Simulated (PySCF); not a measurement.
Gas-phase XPS of Ga(NHMe2)2H3, computed

Ga(NHMe2)2H3, C₄H₁₇GaN₂.
Cartesian coordinates in Å at the PBE0-D3(BJ)/def2-SVP level; atoms count from 1:
```
atom  x, y, z in Å
Ga1   -0.1009   -0.1773   -0.0073
N2    -0.0686   -0.1927    2.3018
C3    -1.4168   -0.3062    2.8254
C4     0.6588    0.9549    2.8105
H5     0.4516   -1.0467    2.4967
H6    -1.8941   -1.2082    2.4180
H7    -2.0048    0.5618    2.4899
H8    -1.4498   -0.3438    3.9309
H9     0.7116    0.9784    3.9157
H10    1.6789    0.9548    2.4015
H11    0.1626    1.8752    2.4657
N12   -0.1261   -0.1641   -2.3161
C13    0.4932   -1.3697   -2.8342
C14    0.4674    1.0582   -2.8250
H15   -1.1244   -0.1739   -2.5193
H16   -0.0236   -2.2513   -2.4305
H17    1.5389   -1.4099   -2.4922
H18    0.4860   -1.4186   -3.9397
H19    0.4631    1.1134   -3.9303
H20   -0.0709    1.9256   -2.4183
H21    1.5104    1.1206   -2.4784
H22    1.4959   -0.1539   -0.0376
H23   -0.9205    1.1936    0.0230
H24   -0.8815   -1.5716   -0.0040
```

Computed with PySCF 2.14.0, delta-SCF UKS SCAN, pcX-2 on the ionised atom, pcseg-1 elsewhere, spin-free X2C. Binding energies are ΔSCF values: E(core-ionised, relaxed orbitals) − E(ground state) at a fixed geometry, referred to the vacuum level.

Give the core binding energies atom by atom.

| atom(s) | environment | level | binding energy (eV) | count |
| --- | --- | --- | --- | --- |
| C3/C4/C13/C14 | carbon bonded to N and 3 H | C 1s | 291.41 | 4 |
| N2/N12 | nitrogen bonded to 2 C, Ga and H | N 1s | 405.25 | 2 |

Which photon wavelength matches the C 1s of C3/C4/C13/C14 threshold?

λ = hc/E = 12398.42 eV Å / 291.41 eV = 42.546 Å.

Give the binding energy of C 1s of C3/C4/C13/C14 in hartree and in kJ/mol.

291.41 eV = 10.7091 Eh = 28117 kJ/mol.

Topologically equivalent atoms share the value of their first member; where this conformer doesn't relate them by symmetry, their own values could differ. No level of gallium is listed. Geometry: PBE0-D3(BJ)/def2-SVP; no solvent, vibrations or thermal averaging.

The run took 28 s wall, 70 s CPU on an Intel Xeon Platinum 8488C with 2 threads, no GPU, on a shared host, and the process peaked at 0.99 GiB of memory.
